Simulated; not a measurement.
Results of a calculation; reference values are marked as such.
Ionisation ladder of einsteinium, from Es LXVII to Es LXXXVIII. Each ion is in the ground configuration listed by NIST, and IE = E(next ion) - E(this ion). Level of theory: Dirac Kohn-Sham, PBE, spin-unpolarised, spherical densities, point nucleus; open shells are shared between the two j in proportion to 2j + 1 (a radial shooting solver on a logarithmic mesh with Libxc functionals).

| species | configuration | E (hartree) | IE, Delta-SCF (eV) | -e(HOMO) (eV) | HOMO | <r> HOMO (bohr) | IE, NIST (eV) | kind | error (eV) |
|---|---|---|---|---|---|---|---|---|---|
| Es LXVII | [Ar] 3d10 4s2 4p3 | -30138.9867 | 4875.9 | 4674.3 | 4p3/2 | 0.278 | 4700 | theory | +175.9 |
| Es LXVIII | [Ar] 3d10 4s2 4p2 | -29959.8014 | 4961.4 | 4758.3 | 4p3/2 | 0.277 | 5260 | theory | -298.6 |
| Es LXIX | [Ar] 3d10 4s2 4p1 | -29777.4716 | 5047.1 | 4842.4 | 4p3/2 | 0.276 | 5350 | theory | -302.9 |
| Es LXX | [Ar] 3d10 4s2 | -29591.9940 | 5630.4 | 5585.5 | 4s1/2 | 0.254 | 5600 | theory | +30.4 |
| Es LXXI | [Ar] 3d10 4s1 | -29385.0798 | 5720.9 | 5675.5 | 4s1/2 | 0.254 | 5690 | theory | +30.9 |
| Es LXXII | [Ar] 3d10 | -29174.8412 | 9074.5 | 8870.6 | 3d5/2 | 0.124 | 8960 | theory | +114.5 |
| Es LXXIII | [Ar] 3d9 | -28841.3582 | 9265.2 | 9059.0 | 3d5/2 | 0.123 | 9140 | theory | +125.2 |
| Es LXXIV | [Ar] 3d8 | -28500.8683 | 9457.3 | 9248.9 | 3d5/2 | 0.123 | 9330 | theory | +127.3 |
| Es LXXV | [Ar] 3d7 | -28153.3174 | 9650.9 | 9440.2 | 3d5/2 | 0.122 | 9530 | theory | +120.9 |
| Es LXXVI | [Ar] 3d6 | -27798.6524 | 9845.9 | 9632.9 | 3d5/2 | 0.121 | 9720 | theory | +125.9 |
| Es LXXVII | [Ar] 3d5 | -27436.8209 | 10042.3 | 9827.0 | 3d5/2 | 0.121 | 9910 | theory | +132.3 |
| Es LXXVIII | [Ar] 3d4 | -27067.7717 | 10240.1 | 10022.5 | 3d5/2 | 0.120 | 10400 | theory | -159.9 |
| Es LXXIX | [Ar] 3d3 | -26691.4547 | 10439.2 | 10219.4 | 3d5/2 | 0.119 | 10590 | theory | -150.8 |
| Es LXXX | [Ar] 3d2 | -26307.8215 | 10639.6 | 10417.5 | 3d5/2 | 0.119 | 10810 | theory | -170.4 |
| Es LXXXI | [Ar] 3d1 | -25916.8251 | 10841.1 | 10616.8 | 3d5/2 | 0.118 | 11010 | theory | -168.9 |
| Es LXXXII | [Ar] | -25518.4212 | 12102.5 | 11506.4 | 3p3/2 | 0.133 | 11570 | theory | +532.5 |
| Es LXXXIII | [Ne] 3s2 3p5 | -25073.6637 | 12286.7 | 11686.2 | 3p3/2 | 0.132 | 11740 | theory | +546.7 |
| Es LXXXIV | [Ne] 3s2 3p4 | -24622.1371 | 12471.2 | 11866.4 | 3p3/2 | 0.132 | 11930 | theory | +541.2 |
| Es LXXXV | [Ne] 3s2 3p3 | -24163.8272 | 12656.0 | 12046.8 | 3p3/2 | 0.131 | 12110 | theory | +546.0 |
| Es LXXXVI | [Ne] 3s2 3p2 | -23698.7270 | 12840.7 | 12227.2 | 3p3/2 | 0.131 | 13810 | theory | -969.3 |
| Es LXXXVII | [Ne] 3s2 3p1 | -23226.8394 | 13025.0 | 12407.4 | 3p3/2 | 0.130 | 14030 | theory | -1005.0 |
| Es LXXXVIII | [Ne] 3s2 | -22748.1811 | 14537.9 | 14445.6 | 3s1/2 | 0.122 | 14460 | theory | +77.9 |

Reference values: NIST Atomic Spectra Database (exp. = measured, semi-emp. = semi-empirical, theory = theoretical value adopted there). The ionisation energy per charge of the ion left behind rises most, in proportion, at Es LXXII ([Ar] 3d10), from 80.576 to 126.04 eV. Spin polarisation and multiplet splitting are left out, so open shells lie too high by an amount that depends on their filling. Sharing an open shell by 2j + 1 raises it above the true ground level by a part of the spin-orbit splitting, which enters the differences from NIST.

Beside tabulated values, note that spin-unpolarised runs miss the spin-polarisation part of the exchange energy of open shells.

Cost: 23 timed runs behind this took 0.05 to 0.11 s of wall time each (median 0.08 s), on one thread (processor not recorded).
